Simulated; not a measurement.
C$_{2}$H$_{5}$IOSi (`C=C[SiH](O)I`). Total charge 0; spin multiplicity 1. I: def2 effective core potential. All single points use the PBE0-D4/def2-TZVP geometry. It is one conformer, not always the lowest.

```xyz
10

C    -1.221    0.688   -0.956
C    -0.989   -0.059    0.120
Si    0.704   -0.245    0.835
O     1.848    0.474   -0.089
I     1.152   -2.654    1.027
H    -2.215    0.799   -1.379
H    -0.421    1.225   -1.458
H    -1.820   -0.579    0.593
H     0.829    0.333    2.189
H     2.134    0.018   -0.883
```

**Question.** What is the dipole moment at B3LYP/def2-TZVPP? (Best estimate.)

**Answer.** Computed: 1.88 D, with components (-0.97, 0.73, -1.44) D in this frame, pointing from negative to positive charge.

**Question.** And with PBE, r2SCAN, ωB97M-V? (Estimate.)

**Answer.** Computed: PBE 1.83 D, r2SCAN 1.92 D, ωB97M-V 1.97 D.

**Question.** Give the Mulliken charges with B3LYP, PBE, r2SCAN in def2-TZVPP. (Estimate.)

**Answer.** The program gave:
| atom | B3LYP | PBE | r2SCAN |
| --- | --- | --- | --- |
| C1 | -0.20 | -0.18 | -0.14 |
| C2 | -0.20 | -0.16 | -0.21 |
| Si3 | 0.55 | 0.45 | 0.59 |
| O4 | -0.38 | -0.34 | -0.40 |
| I5 | -0.21 | -0.19 | -0.21 |
| H6 | 0.11 | 0.10 | 0.08 |
| H7 | 0.11 | 0.09 | 0.08 |
| H8 | 0.10 | 0.09 | 0.08 |
| H9 | -0.07 | -0.06 | -0.08 |
| H10 | 0.19 | 0.19 | 0.21 |

B3LYP here is the variant with VWN-RPA as its local correlation; programs differ in this.

Wall times of runs on this molecule (10 atoms): PBE0-D4/def2-TZVPP single point, 3 s; B97M-V/def2-TZVPP single point, 8.5 s; wB97M-V/def2-TZVPP single point, 11 s; PBE0-D4/def2-TZVP relaxation, 45 s; PBE0-D4/def2-TZVP vibrational analysis, 2.5 min. They ran on 4 threads of Arm Neoverse V2. The hosts were shared, and the program was a development build.
